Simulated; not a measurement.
Species: U61+. Configuration: [Ar] 3d10 4s2 4p1.

Calculated with a radial shooting solver on a logarithmic mesh with Libxc functionals: scalar-relativistic Kohn-Sham, PBEsol, spin-polarised, spherical densities, finite nucleus; open shells are filled with parallel spins first (spin-orbit coupling, left out, can overturn this in heavy ions); Fermi nuclear charge, rms radius 5.8571 fm.

Energy parts (hartree):
total: -24798.1917
kinetic: 29618.3352
electron-nucleus: -58067.2818
Hartree: 3969.6614
exchange-correlation: -318.9065

Orbitals (lengths in bohr, moments of r in powers of bohr; r(max) is where P^2 peaks):
orbital  occ.  eigenvalue (hartree)    r(max)
1s up       1             -4396.092  0.008134
1s down     1             -4396.033  0.008134
2s up       1             -931.5875   0.04828
2s down     1             -931.5542   0.04829
2p up       3             -797.6883   0.04121
2p down     3             -797.6402   0.04121
3s up       1             -329.4094    0.1355
3s down     1             -329.3559    0.1355
3p up       3             -291.7651    0.1377
3p down     3             -291.7037    0.1377
3d up       5             -260.4974    0.1120
3d down     5             -260.4419    0.1120
4s up       1             -162.6447    0.2844
4s down     1             -162.3309    0.2842
4p up       1             -148.4150    0.2971
4p down     0             -148.0975    0.2970

The highest occupied level is 4p up at -4038.6 eV. The density falls to 0.001 e/bohr^3 at r = 0.73 bohr. The electron density at the nucleus is 6.77e+06 e/bohr^3 (large components only). Summed over all electrons, <r^2> = 0.7254 bohr^2, which gives a Langevin (diamagnetic) susceptibility term of -0.575 x 10^-6 cm^3/mol. The spin density at the nucleus is -98.19 e/bohr^3 (1s -53.30, 2s 14.36, 3s -3.73, 4s -55.51). Spin moment in Bohr magnetons: 1.

Cost: the run behind this needed 0.18 s of wall time on one thread (processor not recorded).
